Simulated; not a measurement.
**Relaxing a trial structure of C2H3ClF2Si**

The starting geometry of this gas-phase singlet was optimised with GFN2-xTB; its bonds are those of `C=C[Si](F)(F)Cl`.

```xyz
9

C    -1.2149   -0.9890    2.8650
C    -0.9144   -0.1012    1.9264
Cl   -2.8313    2.4175    1.0898
F     0.0541    2.5511    1.5689
F    -1.3204    2.1888    3.5887
Si   -1.2348    1.7358    2.0567
H    -1.6752   -0.6994    3.7951
H    -1.0055   -2.0398    2.7447
H    -0.4508   -0.4542    1.0130
```

Task: Predict what it relaxes into with B3LYP/6-31G*.

Result: It keeps its bonds, and is `C=C[Si](F)(F)Cl`.

The energy falls by 0.14 eV over 10 steps:

```json
{"step": "1", "E − E(last) (eV)": "0.140"}
{"step": "2", "E − E(last) (eV)": "0.043"}
{"step": "3", "E − E(last) (eV)": "0.028"}
{"step": "4", "E − E(last) (eV)": "0.021"}
{"step": "5", "E − E(last) (eV)": "0.007"}
{"step": "6", "E − E(last) (eV)": "0.003"}
{"step": "7", "E − E(last) (eV)": "0.001"}
{"step": "8", "E − E(last) (eV)": "0.000"}
{"step": "9", "E − E(last) (eV)": "0.000"}
{"step": "10", "E − E(last) (eV)": "0.000"}
```

Final geometry (Å):

| atom | x (Å) | y (Å) | z (Å) |
| --- | --- | --- | --- |
| C | -1.1124 | -0.9412 | 2.8976 |
| C | -1.0076 | -0.0977 | 1.8620 |
| Cl | -2.6753 | 2.4866 | 0.8677 |
| F | 0.1329 | 2.5200 | 1.7733 |
| F | -1.6043 | 2.0273 | 3.6069 |
| Si | -1.2145 | 1.7151 | 2.0865 |
| H | -1.3271 | -0.5918 | 3.9048 |
| H | -0.9899 | -2.0163 | 2.7809 |
| H | -0.7950 | -0.4923 | 0.8687 |

Frequencies at the end are all real (lowest 74 cm⁻¹). Run with an electronic-structure code, 14 s on 2 threads of Intel(R) Xeon(R) 6975P-C (Granite Rapids), with other jobs on the host.
